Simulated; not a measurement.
Isoelectronic series with 39 electrons, all held in the configuration [Kr] 4d1 5s2, which need not be the ground one along the series. Method: scalar-relativistic Kohn-Sham, r2SCAN, spin-polarised, spherical densities, finite nucleus; open shells are filled with parallel spins first (spin-orbit coupling, left out, can overturn this in heavy ions); meta-GGA in the generalised Kohn-Sham scheme; Fermi nuclear charge, rms radius of each element as measured or else 0.836 A^(1/3) + 0.57 fm; computed with a radial shooting solver on a logarithmic mesh with Libxc functionals. Total energies (hartree) and mean radii <r> (bohr):

| ion | E (hartree) | 5s down | 5s up |
|---|---|---|---|
| Ru5+ | -4524.01680 | 2.182 | 2.163 |
| In10+ | -5846.42915 | 1.593 | 1.586 |
| Xe15+ | -7357.09375 | 1.273 | 1.269 |
| Pr20+ | -9061.5046 | 1.064 | 1.061 |
| Gd25+ | -10966.2620 | 0.9145 | 0.9130 |
| Tm30+ | -13079.3655 | 0.8017 | 0.8006 |
| W35+ | -15410.1199 | 0.7128 | 0.7120 |
| Au40+ | -17969.7646 | 0.6406 | 0.6399 |
| Po45+ | -20771.4809 | 0.5805 | 0.5799 |
| Ac50+ | -23831.3422 | 0.5295 | 0.5290 |
| Pu55+ | -27168.0898 | 0.4855 | 0.4851 |
| Rf65+ | -34777.3562 | 0.4128 | 0.4125 |
| Mt70+ | -39115.8487 | 0.3821 | 0.3818 |
| Fl75+ | -43869.9059 | 0.3542 | 0.3540 |

Estimate the row of Es60+.

Answer. E (hartree) -30807.6699; 5s down 0.4470; 5s up 0.4466.

Timing: 15 timed runs behind this took 0.18 to 0.19 s of wall time each (median 0.18 s), on one thread (processor not recorded).
